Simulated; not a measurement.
Values are calculated unless marked as measured or tabulated.
Initial-state core-level shifts of neutral berkelium when its valence configuration changes from [Rn] 5f9 7s2. Level of theory: Dirac Kohn-Sham, PBE, spin-unpolarised, spherical densities, finite nucleus; open shells are shared between the two j in proportion to 2j + 1; Fermi nuclear charge, rms radius 5.82 fm (estimated from 0.836 A^(1/3) + 0.57 fm) (a radial shooting solver on a logarithmic mesh with Libxc functionals). Shifts are changes of the shell-averaged eigenvalues in eV (positive: less bound); the change of the density at the nucleus, which sets a Mossbauer isomer shift, is in e/bohr^3, on a base of 9.453e+06.

| valence | 4p | 4d | 5s | 5p | density at nucleus |
|---|---|---|---|---|---|
| 5f8.5 7s2 7p0.5 | -3.773 | -3.773 | -3.759 | -3.723 | +129.7 |
| 5f9 7s1.5 7p0.5 | -0.839 | -0.839 | -0.840 | -0.842 | -82.4 |
| 5f8 6d1 7s2 | -5.260 | -5.259 | -5.206 | -5.115 | +197.3 |
| 5f7 6d1 7s2 7p1 | -13.559 | -13.556 | -13.391 | -13.176 | +497.4 |
| 5f9 6d1 7s1 | +0.188 | +0.189 | +0.197 | +0.204 | -200.5 |
| 5f9 7p2 | -3.058 | -3.058 | -3.064 | -3.072 | -385.8 |
| 5f9 6d0.5 7s1.5 | +0.123 | +0.123 | +0.127 | +0.131 | -102.0 |
| 5f8 7s2 7p1 | -7.795 | -7.796 | -7.749 | -7.666 | +273.1 |
| 5f8 6d1 7s1 7p1 | -6.790 | -6.789 | -6.737 | -6.647 | -7.8 |

Timing: 10 timed runs behind this took 0.16 to 0.18 s of wall time each (median 0.17 s), on one thread (processor not recorded).
